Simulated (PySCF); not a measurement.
Spin states of FrS

Unrestricted PBE0; Fr cc-pVTZ-X2C, S cc-pVTZ-DK; spin-free X2C with a Gaussian nucleus (PySCF 2.14). Outer shells of the fragments: Fr 7s1; S 3s2 3p4.

Followed along the bond (rough minima from three points):

```
2Ms+1   unpaired  ⟨S²⟩ at the start  R at minimum (Å)  Te (eV)
    2        π ↑               0.76              3.13     0.00
    2        σ ↑               0.75              2.92     0.12
    4  σ ↑, π ↑↑               3.76  none in the scan   ≤ 2.73
```

Solutions found at the starting distance of 3.190 Å, counted from the lowest of them; the search is not exhaustive and high or unbound solutions are not listed, so other states can lie among these:

```csv
2Ms+1,unpaired,term,E (eV),⟨S²⟩,⟨Lz²⟩,μ (D)
2,π ↑,²Π,0.00,0.76,1.09,-10.35
2,σ ↑,²Σ⁺,0.22,0.75,0.07,-11.22
4,"σ ↑, π ↑↑",⁴Σ⁻,2.91,3.76,0.07,1.15
4,"σ ↑↑, π ↑",⁴Π,2.94,3.76,1.09,1.40
2,"σ ↓, π ↑↑",mixed,2.95,1.76,0.07,1.59
2,"σ ↑, π ↑↓",mixed,3.33,1.76,2.10,1.36
```

A term symbol is given only where ⟨S²⟩ and ⟨Lz²⟩ are close to those of a pure state; real π, δ and φ orbitals otherwise mix terms. A positive dipole means Fr(−)S(+).

Task: Compare the gap between the two lowest followed solutions at the starting distance with the gap between their minima.

Result: At PBE0 the second solution (doublet, unpaired electrons σ ↑) lies +0.22 eV from the first (doublet, unpaired electrons π ↑) at 3.190 Å and +0.12 eV at the minima; the two curves relax by different amounts, since their minima lie near 2.92 and 3.13 Å.

Spin–orbit coupling is left out, which matters for elements this heavy, above all for dissociation energies. Counting both spins, an empty level lies below a filled one in some of these solutions, because spin and occupation are held.

Time and hardware: the PySCF run behind this (2 atoms in its input) took 3 min of wall time on 2 threads of Arm Neoverse V1. The host was shared with other jobs.
